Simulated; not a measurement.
Reaction (ligand exchange at the Sn–N bond): `C[O][SnH]([NH2])[O]C` + H–F → `C[O][SnH]([F])[O]C` + NH₃

Program: an electronic-structure code. Geometries: PBE0-D4/def2-TZVP. ΔE: electronic, gas phase. CBS: MP2 limit from def2 TZ/QZ plus the TZ coupled-cluster correction, frozen cores. This one scheme is used for every species. DFT in def2-TZVPP. Elements past krypton have def2 core potentials. For Sn outer-core shells are correlated without core-valence functions, which leaves a few kJ/mol of doubt a bond. One conformer a species, not always the lowest.

CCSD(T)/CBS gives -59.1 kJ/mol.

Question: Another level gave -64.6 kJ/mol. Which?
A. CCSD/def2-TZVPP
B. PBE0/def2-TZVPP
C. ωB97X-V/def2-TZVPP
D. HF/def2-TZVPP

Answer: B. PBE0 -64.6, CCSD/def2-TZVPP -57.3, HF/def2-TZVPP -74.1, ωB97X-V -68.7 kJ/mol.

Largest T1 diagnostic among the species: 0.014.

From PBE to PBE0 (25 % exact exchange), in def2-TZVPP and without D4, ΔE moves by +5.0 kJ/mol. The D4 term adds +6.0 kJ/mol with B3LYP and +3.4 kJ/mol with PBE0; it sums over pairs of atoms, weighted by their polarisabilities, and B3LYP, whose exchange is more repulsive, gets the larger term. In def2-TZVPP, CCSD(T) changes the Hartree–Fock value by +18.2 kJ/mol (the triples alone add +1.5 kJ/mol) and MP2 changes it by +21.8 kJ/mol.

B3LYP here is the variant with VWN-RPA as its local correlation; programs differ in this.

CCSD(T)/CBS has its own doubt, a few kJ/mol and more with outer-core shells, so smaller differences from it don't rank the levels.

Wall times of runs on species here (2 to 15 atoms): PBE0-D4/def2-TZVPP single point (4 runs), 0.15 to 6 s each on 2 threads, plus one NVIDIA H100 GPU for 2 of the runs; PBE0-D4/def2-TZVP relaxation (4 runs), 0.76 to 56 s each on 2 threads, plus one NVIDIA H100 GPU for 2 of the runs. The processor was AMD EPYC 7R13 (where recorded). Some hosts and some GPUs were shared, so the times are rough. The program was a development build.
